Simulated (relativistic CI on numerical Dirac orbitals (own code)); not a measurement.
Method of calculation: Dirac-Coulomb-Breit CI, separate exchange-only KLI orbitals for each configuration, model QED (radiative potential, 1s self-energy scaled to tabulated hydrogen-like ionisation energies), unscaled Slater integrals (own radial code, finite nucleus).

Configuration list (outside the closed core [Ar]): 3d10 4s, 3d10 4p, 3d10 4d, 3d10 4f, 3d10 5s, 3d10 5p, 3d10 5d, 3d10 5f, 3d10 5g, 3d9 4s2, 3d9 4p2, 3d8 4s 4p2, 3d10 6s, 3d9 4p 4d, 3d10 6p, 3d9 4s 4p, 3d10 6d, 3d9 4p 4f, 3d8 4s 4d2, 3d10 6f, 3d9 4d2, 3d8 4s 4f2, 3d9 4d 4f, 3d10 7s, 3d9 4s 4d, 3d9 4f2, 3d9 4s 4f, 3d10 8s, 3d8 4s2 4p, 3d9 4s 5s, 3d8 4s2 4d, 3d8 4s2 4f, 3d9 4s 5p, 3d8 4s 4p 4d, 3d9 4s 5d, 3d9 4s 5f. Levels of other configurations are missing.

At this charge energies of transitions that change n are usually good to better than 1 %, and those within a shell (Δn = 0) to a few per cent.

Outline of the computed level scheme of Lr LXXV. Lowest level of each configuration: 3d10 4s 2S_1/2 at 0.00 eV; 3d10 4p 2P°_1/2 at 182.84 eV; 3d10 4d 2D_3/2 at 1037.57 eV; 3d10 4f 2F°_5/2 at 1413.29 eV; 3d10 5s 2S_1/2 at 2545.16 eV; 3d10 5p 2P°_1/2 at 2633.80 eV; 3d10 5d 2D_3/2 at 3043.72 eV; 3d10 5f 2F°_5/2 at 3217.84 eV; 3d10 5g 2G_7/2 at 3302.50 eV.

Some strong electric-dipole decays among the lowest 16 levels: 3d10 5g 2G_9/2 → 3d10 4f 2F°_7/2 (1.4e+14 s⁻¹); 3d10 5g 2G_7/2 → 3d10 4f 2F°_5/2 (1.4e+14 s⁻¹); 3d10 5f 2F°_7/2 → 3d10 4d 2D_5/2 (8.4e+13 s⁻¹); 3d10 5f 2F°_5/2 → 3d10 4d 2D_3/2 (7.7e+13 s⁻¹); 3d10 5s 2S_1/2 → 3d10 4p 2P°_3/2 (5.6e+13 s⁻¹); 3d10 5d 2D_5/2 → 3d10 4p 2P°_3/2 (4.2e+13 s⁻¹); 3d10 5p 2P°_1/2 → 3d10 4s 2S_1/2 (3.7e+13 s⁻¹); 3d10 5p 2P°_1/2 → 3d10 4d 2D_3/2 (3.0e+13 s⁻¹).

LS names give the leading component of a level, which can be under half, so a name can repeat, a term be missing and a line seem to break the LS rules.

Time and hardware: the run behind this took 5.1 s of wall time on one thread (processor not recorded).
